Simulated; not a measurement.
Results of a calculation; reference values are marked as such.
Species: neutral dubnium. Configuration: [Rn] 5f14 6d3 7s2. Level of theory: scalar-relativistic Kohn-Sham, Slater X-alpha with alpha = 0.553, spin-polarised, spherical densities, finite nucleus; open shells are filled with parallel spins first (spin-orbit coupling, left out, can overturn this in heavy ions); Fermi nuclear charge, rms radius 5.96 fm (estimated from 0.836 A^(1/3) + 0.57 fm) (a radial shooting solver on a logarithmic mesh with Libxc functionals).

Unscreened Slater integrals over Kohn-Sham orbitals (hartree). They are taken over the spin-up orbitals.

| integral | value |
|---|---|
| F0(6d,6d) | 0.33978 |
| F2(6d,6d) | 0.16836 |
| F4(6d,6d) | 0.10834 |
| F0(6d,7s) | 0.30438 |
| G2(6d,7s) | 0.12638 |
| F0(6d,5f) | 0.44875 |
| F2(6d,5f) | 0.11451 |
| F4(6d,5f) | 0.054849 |
| G1(6d,5f) | 0.049257 |
| G3(6d,5f) | 0.038650 |
| G5(6d,5f) | 0.029581 |
| F0(6d,6p) | 0.42457 |
| F2(6d,6p) | 0.18035 |
| G1(6d,6p) | 0.18694 |
| G3(6d,6p) | 0.11560 |
| F0(7s,7s) | 0.28423 |
| F0(7s,5f) | 0.36561 |
| G3(7s,5f) | 0.015547 |
| F0(7s,6p) | 0.35192 |
| G1(7s,6p) | 0.037129 |
| F0(5f,5f) | 0.99274 |
| F2(5f,5f) | 0.49478 |
| F4(5f,5f) | 0.32491 |
| F6(5f,5f) | 0.23942 |
| F0(5f,6p) | 0.73056 |
| F2(5f,6p) | 0.30312 |
| G2(5f,6p) | 0.17549 |
| G4(5f,6p) | 0.13255 |
| F0(6p,6p) | 0.62885 |
| F2(6p,6p) | 0.34273 |

Derived for the open shells (J is the average intra-shell exchange parameter used in DFT+U). 6d: Racah B = F2/49 - 5 F4/441 = 0.002207 hartree, C = 35 F4/441 = 0.008599 hartree, C/B = 3.90, F4/F2 = 0.644, J = (F2 + F4)/14 = 0.01976 hartree.

Timing: the calculation behind this took 0.48 s of wall time on one thread (processor not recorded).
